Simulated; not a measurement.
Values are calculated unless marked as measured or tabulated.
Species: Tb IX. Configuration: [Kr] 4d10 4f7 5s2 5p2.

Code: a radial shooting solver on a logarithmic mesh with Libxc functionals. Model: Dirac Kohn-Sham, PBE, spin-unpolarised, spherical densities, point nucleus; open shells are shared between the two j in proportion to 2j + 1.

Energy parts (hartree):
total: -11701.1387
kinetic: 12800.8947
electron-nucleus: -28542.6686
Hartree: 4293.4479
exchange-correlation: -252.8127

Orbitals (lengths in bohr, moments of r in powers of bohr; r(max) is where P^2 peaks):
| orbital | occ. | eigenvalue (hartree) | r(max) | <r^4> |
|---|---|---|---|---|
| 1s1/2 | 2 | -1908.579 | 0.01364 | 1.063e-06 |
| 2s1/2 | 2 | -320.1466 | 0.07766 | 0.0001675 |
| 2p1/2 | 2 | -304.4465 | 0.05859 | 0.0001033 |
| 2p3/2 | 4 | -277.0068 | 0.06451 | 0.0001370 |
| 3s1/2 | 2 | -74.67302 | 0.2200 | 0.006461 |
| 3p1/2 | 2 | -67.85194 | 0.2073 | 0.005856 |
| 3p3/2 | 4 | -62.18633 | 0.2197 | 0.007227 |
| 3d3/2 | 4 | -50.44667 | 0.1744 | 0.005191 |
| 3d5/2 | 6 | -49.21072 | 0.1778 | 0.005540 |
| 4s1/2 | 2 | -18.50183 | 0.5045 | 0.1569 |
| 4p1/2 | 2 | -15.82418 | 0.5081 | 0.1770 |
| 4p3/2 | 4 | -14.55094 | 0.5345 | 0.2172 |
| 4d3/2 | 4 | -10.13406 | 0.5401 | 0.2974 |
| 4d5/2 | 6 | -9.90112 | 0.5486 | 0.3169 |
| 4f5/2 | 3 | -4.60162 | 0.5373 | 0.8803 |
| 4f7/2 | 4 | -4.56568 | 0.5416 | 0.9090 |
| 5s1/2 | 2 | -5.80680 | 1.127 | 3.676 |
| 5p1/2 | 0.666667 | -4.96130 | 1.198 | 4.937 |
| 5p3/2 | 1.33333 | -4.71877 | 1.256 | 5.862 |

The highest occupied level is 4f7/2 at -124.24 eV. The density falls to 0.001 e/bohr^3 at r = 2.60 bohr. Summed over all electrons, <r^2> = 20.25 bohr^2, which gives a Langevin (diamagnetic) susceptibility term of -16 x 10^-6 cm^3/mol.

Timing: the run behind this needed 0.17 s (wall time) on one thread (processor not recorded).
